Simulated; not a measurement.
Cu(acnac)(C2H2) (C₇H₁₀CuNO), 20 atoms. Hardware: 4 threads of Arm Neoverse V1 on a shared host.

Correlated methods freeze 18 core orbitals.

**Question.** How many basis functions does each of these runs have, and roughly what does it cost? PBE0-D4/def2-TZVP, charge 0 triplet at the geometry of the charge 0 singlet, energy; MP2/def2-SVP, charge 0 singlet, energy, from earlier orbitals; B2PLYP/def2-TZVP, charge 0 singlet, energy, from earlier orbitals; PBE0-D4/def2-TZVP, charge 0 singlet, energy and forces, from earlier orbitals; PBE-D4/def2-TZVP, charge 0 singlet, energy, from earlier orbitals; PBE0-D4/def2-SVP, charge 0 singlet, energy, from earlier orbitals; PBE0-D4/def2-TZVP, charge 1 doublet at the geometry of the charge 0 singlet, energy; PBE-D4/def2-SVP, charge 0 singlet, relaxation, 6 steps; PBE-D4/def2-SVP, charge 1 doublet, relaxation, 8 steps; PBE-D4/def2-SVP, charge 0 singlet, energy, from earlier orbitals; PBE0-D4/def2-TZVP, charge 1 doublet, energy, from earlier orbitals; PBE-D4/def2-TZVP, charge 1 doublet at the geometry of the charge 0 singlet, energy, from earlier orbitals.

**Answer.** Other jobs shared the machine, so times can vary by a factor of up to 3. A dash marks memory too small to be measured apart from the calling script's.

| run | functions | fitting or Cholesky vectors | wall time | peak host memory (GiB) |
| --- | --- | --- | --- | --- |
| PBE-D4/def2-SVP, charge 0 singlet, energy, from earlier orbitals | 207 | 2385 | 3.9 s | – |
| PBE0-D4/def2-SVP, charge 0 singlet, energy, from earlier orbitals | 207 | 2452 | 6.5 s | 0.99 |
| MP2/def2-SVP, charge 0 singlet, energy, from earlier orbitals | 207 | 2166 | 6.5 s | – |
| PBE-D4/def2-TZVP, charge 0 singlet, energy, from earlier orbitals | 384 | 2459 | 8 s | 0.83 |
| PBE-D4/def2-TZVP, charge 1 doublet at the geometry of the charge 0 singlet, energy, from earlier orbitals | 384 | 2459 | 19 s | 0.95 |
| PBE-D4/def2-SVP, charge 0 singlet, relaxation, 6 steps | 207 | 2385 | 20 s | – |
| PBE0-D4/def2-TZVP, charge 0 singlet, energy and forces, from earlier orbitals | 384 | 2548 | 25 s | 2.2 |
| B2PLYP/def2-TZVP, charge 0 singlet, energy, from earlier orbitals | 384 | 2760 | 28 s | 1.9 |
| PBE-D4/def2-SVP, charge 1 doublet, relaxation, 8 steps | 207 | 2385 | 48 s | – |
| PBE0-D4/def2-TZVP, charge 0 triplet at the geometry of the charge 0 singlet, energy | 384 | 2548 | 56 s | 2.2 |
| PBE0-D4/def2-TZVP, charge 1 doublet, energy, from earlier orbitals | 384 | 2548 | 62 s | 2.2 |
| PBE0-D4/def2-TZVP, charge 1 doublet at the geometry of the charge 0 singlet, energy | 384 | 2548 | 64 s | 2.2 |
